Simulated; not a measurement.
Nudged elastic band run: BClFH5NP

Input file:

```yaml
crystal:
  periodic: [false, false, false]
  atoms:
    - { symbol: B, position_ang: [0.178755, -0.439557, -0.151001] }
    - { symbol: Cl, position_ang: [0.196808, -1.377626, 1.351261] }
    - { symbol: "N", position_ang: [1.284774, -0.420799, -0.993802] }
    - { symbol: H, position_ang: [2.128424, -0.938328, -0.808812] }
    - { symbol: H, position_ang: [1.285642, 0.10957, -1.85191] }
    - { symbol: F, position_ang: [-0.914558, 0.259733, -0.445154] }
    - { symbol: P, position_ang: [0.058113, 3.090074, 1.076699] }
    - { symbol: H, position_ang: [0.777805, 3.720136, 2.129829] }
    - { symbol: H, position_ang: [1.121896, 2.191569, 0.78103] }
    - { symbol: H, position_ang: [-0.586059, 2.173326, 1.95056] }
basis:
  gaussian: { orbitals: "6-31G*" }
hamiltonian:
  xc: pbe0
  dispersion: d4
neb:
  order_check: false
  images: 7
  f_tol: 0.03
  max_iterations: 56
  final_atoms:
    - { symbol: B, position_ang: [0.0531671, 1.20305987, -0.39359275] }
    - { symbol: Cl, position_ang: [0.71191327, -1.2168122, 2.43315068] }
    - { symbol: "N", position_ang: [0.90397639, 0.07704649, -0.52952208] }
    - { symbol: H, position_ang: [0.60877794, -0.71099894, -1.09385203] }
    - { symbol: H, position_ang: [1.90882772, 0.16352317, -0.46545074] }
    - { symbol: F, position_ang: [-1.21888152, 1.06481855, -0.77009547] }
    - { symbol: P, position_ang: [0.66614345, 2.92186502, 0.24801344] }
    - { symbol: H, position_ang: [-0.40034221, 3.12535937, 1.16164991] }
    - { symbol: H, position_ang: [1.58123238, 2.43017425, 1.21757073] }
    - { symbol: H, position_ang: [0.7167855, -0.68993759, 1.2308283] }
  initial_path:
    images:
      - { positions_ang: [[0.178755, -0.439557, -0.151001], [0.196808, -1.377626, 1.351261], [1.284774, -0.420799, -0.993802], [2.128424, -0.938328, -0.808812], [1.285642, 0.10957, -1.85191], [-0.914558, 0.259733, -0.445154], [0.058113, 3.090074, 1.076699], [0.777805, 3.720136, 2.129829], [1.121896, 2.191569, 0.78103], [-0.586059, 2.173326, 1.95056]] }
      - { positions_ang: [[0.12682085, -0.32497049, -0.11250257], [0.13478514, -1.0225108, 1.56663309], [1.29359511, -0.32600356, -0.93480655], [2.03461341, -0.94864125, -0.85537652], [1.41661765, 0.29593622, -1.64914944], [-0.97704374, 0.20876697, -0.50110141], [0.07967254, 2.84649035, 0.97724939], [0.75652507, 3.32710141, 2.09445355], [1.08975244, 2.35134405, 0.53407038], [-0.42373846, 1.96058509, 1.9192301]] }
      - { positions_ang: [[0.0748867, -0.21038397, -0.07400415], [0.07276227, -0.6673956, 1.78200517], [1.30241623, -0.23120811, -0.87581111], [1.94080281, -0.9589545, -0.90194105], [1.54759329, 0.48230244, -1.44638889], [-1.03952949, 0.15780094, -0.55704882], [0.10123208, 2.6029067, 0.87779978], [0.73524514, 2.93406682, 2.0590781], [1.05760889, 2.5111191, 0.28711077], [-0.26141792, 1.74784418, 1.88790019]] }
      - { positions_ang: [[0.02295255, -0.09579746, -0.03550572], [0.01073941, -0.31228039, 1.99737726], [1.31123734, -0.13641267, -0.81681566], [1.84699222, -0.96926774, -0.94850557], [1.67856894, 0.66866867, -1.24362833], [-1.10201523, 0.10683491, -0.61299623], [0.12279161, 2.35932305, 0.77835017], [0.71396521, 2.54103223, 2.02370264], [1.02546533, 2.67089415, 0.04015115], [-0.09909738, 1.53510327, 1.85657029]] }
      - { positions_ang: [[-0.0289816, 0.01878905, 0.0029927], [-0.05128346, 0.04283481, 2.21274935], [1.32005846, -0.04161723, -0.75782021], [1.75318162, -0.97958099, -0.9950701], [1.80954459, 0.85503489, -1.04086777], [-1.16450098, 0.05586888, -0.66894364], [0.14435115, 2.1157394, 0.67890056], [0.69268528, 2.14799764, 1.98832719], [0.99332177, 2.8306692, -0.20680846], [0.06322317, 1.32236236, 1.82524039]] }
      - { positions_ang: [[-0.00844443, 0.31485676, -0.09615366], [0.13951572, -0.27207694, 2.26784968], [1.21603794, -0.0119513, -0.70074568], [1.4670807, -0.91243548, -1.01976558], [1.83436537, 0.68215696, -0.89701352], [-1.17809611, 0.30810629, -0.6942316], [0.27479923, 2.3172708, 0.57117878], [0.41942841, 2.39233807, 1.78165787], [1.14029942, 2.73054546, 0.14928633], [0.22661375, 0.81928738, 1.67663737]] }
      - { positions_ang: [[0.01209275, 0.61092446, -0.19530002], [0.3303149, -0.5869887, 2.32295001], [1.11201742, 0.01771463, -0.64367115], [1.18097978, -0.84528996, -1.04446106], [1.85918615, 0.50927903, -0.75315926], [-1.19169125, 0.56034371, -0.71951955], [0.4052473, 2.51880221, 0.463457], [0.14617153, 2.6366785, 1.57498855], [1.28727707, 2.63042172, 0.50538113], [0.39000433, 0.31621239, 1.52803434]] }
      - { positions_ang: [[0.03262992, 0.90699217, -0.29444638], [0.52111408, -0.90190045, 2.37805035], [1.00799691, 0.04738056, -0.58659662], [0.89487886, -0.77814445, -1.06915655], [1.88400694, 0.3364011, -0.609305], [-1.20528639, 0.81258113, -0.74480751], [0.53569537, 2.72033362, 0.35573522], [-0.12708534, 2.88101894, 1.36831923], [1.43425472, 2.53029799, 0.86147593], [0.55339491, -0.1868626, 1.37943132]] }
      - { positions_ang: [[0.0531671, 1.20305987, -0.39359275], [0.71191327, -1.2168122, 2.43315068], [0.90397639, 0.07704649, -0.52952208], [0.60877794, -0.71099894, -1.09385203], [1.90882772, 0.16352317, -0.46545074], [-1.21888152, 1.06481855, -0.77009547], [0.66614345, 2.92186502, 0.24801344], [-0.40034221, 3.12535937, 1.16164991], [1.58123238, 2.43017425, 1.21757073], [0.7167855, -0.68993759, 1.2308283]] }
```

Run as:

```bash
$ dft run input.yaml --threads 2 --pin off --max-ram 3072MiB --backend cpu --events-out ev --progress --plain --runs-dir out
```

Output, in part (warnings, iteration lines):

```
NEB end point (image 0): max|allowed force component| = 2.679e-2 eV/Å (the criterion of neb.relax_end_points is 1.000e-2)
NEB end point (image 8): max|allowed force component| = 2.070e-2 eV/Å (the criterion of neb.relax_end_points is 1.000e-2)
NEB iter   1: max|band force component| = 4.847e1 eV/Å  barrier→ = 12.4540 eV  barrier← = 11.6619 eV  Δτ_max = 0.2000 Å  (235 SCF iters)
NEB iter   2: max|band force component| = 1.075e1 eV/Å  barrier→ = 4.4135 eV  barrier← = 3.6214 eV  Δτ_max = 0.2000 Å  (222 SCF iters)
NEB iter   3: max|band force component| = 6.118e0 eV/Å  barrier→ = 3.0638 eV  barrier← = 2.2717 eV  Δτ_max = 0.2000 Å  (212 SCF iters)
NEB iter   4: max|band force component| = 2.313e0 eV/Å  barrier→ = 2.4932 eV  barrier← = 1.7011 eV  Δτ_max = 0.2000 Å  (204 SCF iters)
NEB iter   5: max|band force component| = 2.347e0 eV/Å  barrier→ = 2.1617 eV  barrier← = 1.3696 eV  Δτ_max = 0.1012 Å  (196 SCF iters)
NEB iter   6: max|band force component| = 7.626e-1 eV/Å  barrier→ = 1.9904 eV  barrier← = 1.1983 eV  Δτ_max = 0.2000 Å  (203 SCF iters)
NEB iter   7: max|band force component| = 1.070e0 eV/Å  barrier→ = 1.9230 eV  barrier← = 1.1309 eV  Δτ_max = 0.1006 Å  (195 SCF iters)
NEB iter   8: max|band force component| = 1.603e0 eV/Å  barrier→ = 1.9921 eV  barrier← = 1.2000 eV  Δτ_max = 0.0502 Å  (197 SCF iters)
NEB iter   9: max|band force component| = 6.886e-1 eV/Å  barrier→ = 1.9566 eV  barrier← = 1.1645 eV  Δτ_max = 0.1011 Å  (199 SCF iters)
NEB iter  10: max|band force component| = 9.442e-1 eV/Å  barrier→ = 1.9032 eV  barrier← = 1.1111 eV  CI = image 4  Δτ_max = 0.1007 Å  (199 SCF iters)
NEB iter  11: max|band force component| = 9.365e-1 eV/Å  barrier→ = 1.9857 eV  barrier← = 1.1936 eV  CI = image 4  Δτ_max = 0.2000 Å  (200 SCF iters)
NEB iter  12: max|band force component| = 9.292e-1 eV/Å  barrier→ = 2.0469 eV  barrier← = 1.2548 eV  CI = image 4  Δτ_max = 0.2000 Å  (196 SCF iters)
NEB iter  13: max|band force component| = 1.059e0 eV/Å  barrier→ = 2.1072 eV  barrier← = 1.3151 eV  CI = image 4  Δτ_max = 0.2000 Å  (195 SCF iters)
NEB iter  14: max|band force component| = 1.236e0 eV/Å  barrier→ = 2.1559 eV  barrier← = 1.3638 eV  CI = image 4  Δτ_max = 0.1002 Å  (193 SCF iters)
NEB iter  15: max|band force component| = 1.261e0 eV/Å  barrier→ = 2.1933 eV  barrier← = 1.4012 eV  CI = image 4  Δτ_max = 0.0510 Å  (194 SCF iters)
NEB iter  16: max|band force component| = 1.177e0 eV/Å  barrier→ = 2.2107 eV  barrier← = 1.4186 eV  CI = image 4  Δτ_max = 0.0504 Å  (195 SCF iters)
NEB iter  17: max|band force component| = 1.151e0 eV/Å  barrier→ = 2.2505 eV  barrier← = 1.4584 eV  CI = image 4  Δτ_max = 0.1011 Å  (202 SCF iters)
NEB iter  18: max|band force component| = 7.442e-1 eV/Å  barrier→ = 2.4259 eV  barrier← = 1.6338 eV  CI = image 4  Δτ_max = 0.2000 Å  (193 SCF iters)
NEB iter  19: max|band force component| = 9.156e-1 eV/Å  barrier→ = 2.4028 eV  barrier← = 1.6107 eV  CI = image 4  Δτ_max = 0.0996 Å  (202 SCF iters)
NEB iter  20: max|band force component| = 6.167e-1 eV/Å  barrier→ = 2.5221 eV  barrier← = 1.7300 eV  CI = image 4  Δτ_max = 0.1001 Å  (201 SCF iters)
NEB iter  21: max|band force component| = 4.012e-1 eV/Å  barrier→ = 2.5000 eV  barrier← = 1.7079 eV  CI = image 4  Δτ_max = 0.1006 Å  (202 SCF iters)
NEB iter  22: max|band force component| = 2.770e-1 eV/Å  barrier→ = 2.4779 eV  barrier← = 1.6858 eV  CI = image 4  Δτ_max = 0.1005 Å  (202 SCF iters)
NEB iter  23: max|band force component| = 2.723e-1 eV/Å  barrier→ = 2.4617 eV  barrier← = 1.6696 eV  CI = image 4  Δτ_max = 0.1007 Å  (201 SCF iters)
NEB iter  24: max|band force component| = 2.497e-1 eV/Å  barrier→ = 2.4608 eV  barrier← = 1.6687 eV  CI = image 4  Δτ_max = 0.1005 Å  (203 SCF iters)
NEB iter  25: max|band force component| = 2.576e-1 eV/Å  barrier→ = 2.4602 eV  barrier← = 1.6681 eV  CI = image 4  Δτ_max = 0.0498 Å  (194 SCF iters)
NEB iter  26: max|band force component| = 2.593e-1 eV/Å  barrier→ = 2.4596 eV  barrier← = 1.6675 eV  CI = image 4  Δτ_max = 0.0502 Å  (199 SCF iters)
NEB iter  27: max|band force component| = 2.778e-1 eV/Å  barrier→ = 2.4596 eV  barrier← = 1.6675 eV  CI = image 4  Δτ_max = 0.0501 Å  (199 SCF iters)
NEB iter  28: max|band force component| = 2.948e-1 eV/Å  barrier→ = 2.4596 eV  barrier← = 1.6675 eV  CI = image 4  Δτ_max = 0.1002 Å  (198 SCF iters)
NEB iter  29: max|band force component| = 3.071e-1 eV/Å  barrier→ = 2.4596 eV  barrier← = 1.6675 eV  CI = image 4  Δτ_max = 0.2000 Å  (195 SCF iters)
NEB iter  30: max|band force component| = 3.498e-1 eV/Å  barrier→ = 2.4595 eV  barrier← = 1.6674 eV  CI = image 4  Δτ_max = 0.2000 Å  (192 SCF iters)
NEB iter  31: max|band force component| = 3.100e-1 eV/Å  barrier→ = 2.4595 eV  barrier← = 1.6674 eV  CI = image 4  Δτ_max = 0.1986 Å  (190 SCF iters)
NEB iter  32: max|band force component| = 3.944e-1 eV/Å  barrier→ = 2.4595 eV  barrier← = 1.6674 eV  CI = image 4  Δτ_max = 0.1003 Å  (190 SCF iters)
NEB iter  33: max|band force component| = 3.378e-1 eV/Å  barrier→ = 2.4595 eV  barrier← = 1.6674 eV  CI = image 4  Δτ_max = 0.1000 Å  (195 SCF iters)
NEB iter  34: max|band force component| = 2.932e-1 eV/Å  barrier→ = 2.4595 eV  barrier← = 1.6674 eV  CI = image 4  Δτ_max = 0.0998 Å  (191 SCF iters)
NEB iter  35: max|band force component| = 3.568e-1 eV/Å  barrier→ = 2.4595 eV  barrier← = 1.6674 eV  CI = image 4  Δτ_max = 0.0999 Å  (192 SCF iters)
NEB iter  36: max|band force component| = 2.875e-1 eV/Å  barrier→ = 2.4595 eV  barrier← = 1.6674 eV  CI = image 4  Δτ_max = 0.1977 Å  (189 SCF iters)
NEB iter  37: max|band force component| = 3.320e-1 eV/Å  barrier→ = 2.4595 eV  barrier← = 1.6674 eV  CI = image 4  Δτ_max = 0.1987 Å  (186 SCF iters)
NEB iter  38: max|band force component| = 3.724e-1 eV/Å  barrier→ = 2.4595 eV  barrier← = 1.6674 eV  CI = image 4  Δτ_max = 0.2000 Å  (184 SCF iters)
NEB iter  39: max|band force component| = 4.721e-1 eV/Å  barrier→ = 2.4595 eV  barrier← = 1.6674 eV  CI = image 4  Δτ_max = 0.0993 Å  (185 SCF iters)
NEB iter  40: max|band force component| = 5.428e-1 eV/Å  barrier→ = 2.4595 eV  barrier← = 1.6674 eV  CI = image 4  Δτ_max = 0.0500 Å  (189 SCF iters)
NEB iter  41: max|band force component| = 4.645e-1 eV/Å  barrier→ = 2.4595 eV  barrier← = 1.6674 eV  CI = image 4  Δτ_max = 0.0500 Å  (189 SCF iters)
NEB iter  42: max|band force component| = 5.110e-1 eV/Å  barrier→ = 2.4595 eV  barrier← = 1.6674 eV  CI = image 4  Δτ_max = 0.1000 Å  (191 SCF iters)
NEB iter  43: max|band force component| = 5.445e-1 eV/Å  barrier→ = 2.4595 eV  barrier← = 1.6674 eV  CI = image 4  Δτ_max = 0.1009 Å  (188 SCF iters)
NEB iter  44: max|band force component| = 7.139e-1 eV/Å  barrier→ = 2.4595 eV  barrier← = 1.6674 eV  CI = image 4  Δτ_max = 0.0995 Å  (179 SCF iters)
NEB iter  45: max|band force component| = 7.889e-1 eV/Å  barrier→ = 2.4595 eV  barrier← = 1.6674 eV  CI = image 4  Δτ_max = 0.2000 Å  (183 SCF iters)
NEB iter  46: max|band force component| = 8.542e-1 eV/Å  barrier→ = 2.4595 eV  barrier← = 1.6674 eV  CI = image 4  Δτ_max = 0.2000 Å  (182 SCF iters)
NEB iter  47: max|band force component| = 8.221e-1 eV/Å  barrier→ = 2.4595 eV  barrier← = 1.6674 eV  CI = image 4  Δτ_max = 0.2000 Å  (185 SCF iters)
NEB iter  48: max|band force component| = 7.208e-1 eV/Å  barrier→ = 2.4595 eV  barrier← = 1.6674 eV  CI = image 4  Δτ_max = 0.2000 Å  (183 SCF iters)
NEB iter  49: max|band force component| = 8.077e-1 eV/Å  barrier→ = 2.4595 eV  barrier← = 1.6674 eV  CI = image 4  Δτ_max = 0.1015 Å  (182 SCF iters)
NEB iter  50: max|band force component| = 7.048e-1 eV/Å  barrier→ = 2.4595 eV  barrier← = 1.6674 eV  CI = image 4  Δτ_max = 0.1002 Å  (186 SCF iters)
NEB iter  51: max|band force component| = 4.314e-1 eV/Å  barrier→ = 2.4595 eV  barrier← = 1.6674 eV  CI = image 4  Δτ_max = 0.1005 Å  (187 SCF iters)
NEB iter  52: max|band force component| = 3.385e-1 eV/Å  barrier→ = 2.4595 eV  barrier← = 1.6674 eV  CI = image 4  Δτ_max = 0.1994 Å  (189 SCF iters)
NEB iter  53: max|band force component| = 6.363e-1 eV/Å  barrier→ = 2.4595 eV  barrier← = 1.6674 eV  CI = image 4  Δτ_max = 0.1001 Å  (183 SCF iters)
NEB iter  54: max|band force component| = 6.197e-1 eV/Å  barrier→ = 2.4595 eV  barrier← = 1.6674 eV  CI = image 4  Δτ_max = 0.0998 Å  (182 SCF iters)
NEB iter  55: max|band force component| = 6.629e-1 eV/Å  barrier→ = 2.4595 eV  barrier← = 1.6674 eV  CI = image 4  Δτ_max = 0.2000 Å  (181 SCF iters)
NEB iter  56: max|band force component| = 6.745e-1 eV/Å  barrier→ = 2.4595 eV  barrier← = 1.6674 eV  CI = image 4  Δτ_max = 0.2000 Å  (181 SCF iters)
Error: NEB band did not converge after 56 iterations: max|band force component| = 6.75e-1 eV/Å (threshold 3.0e-2); raise `neb.max_iterations` in a new run, which can start from the last band evaluated (`neb.initial_path`, with `crystal.atoms` and `neb.final_atoms` set to its first and last images), …
```

It did not converge within its limit. The band didn't meet its force threshold, so its energies are provisional: the largest band force was still 0.67 eV/Å, and over the last iterations the top stayed at 2.46 eV. Neighbouring images lie up to 4.2 Å apart, so the band is torn or far too coarse. Inner images lie below an end point, which means an intermediate or an end that isn't the lowest structure nearby. The orbitals stay closed-shell, which can raise the energy where a bond breaks towards radicals; this wasn't checked here.

Final band (atoms are numbered from 1 in the order of the input):

```tsv
image	path coordinate (Å)	energy (kcal/mol)	B1–Cl2 (Å)	P7–H10 (Å)	B1–P7 (Å)
0	0.00	0.0	1.77	1.42	3.74
1	4.22	0.8	1.77	1.42	4.40
2	8.43	1.9	1.78	1.42	3.34
3	12.67	-0.7	1.77	1.42	3.72
4	16.92	56.7	2.27	1.66	2.24
5	20.59	17.9	5.10	2.33	1.94
6	24.27	23.9	4.78	3.53	1.95
7	27.93	23.4	4.23	3.51	1.94
8	31.37	18.3	3.78	3.74	1.93
```

The run took 14 min on 2 threads of Arm Neoverse V2, with other jobs on the host, peak memory 0.2 GiB.
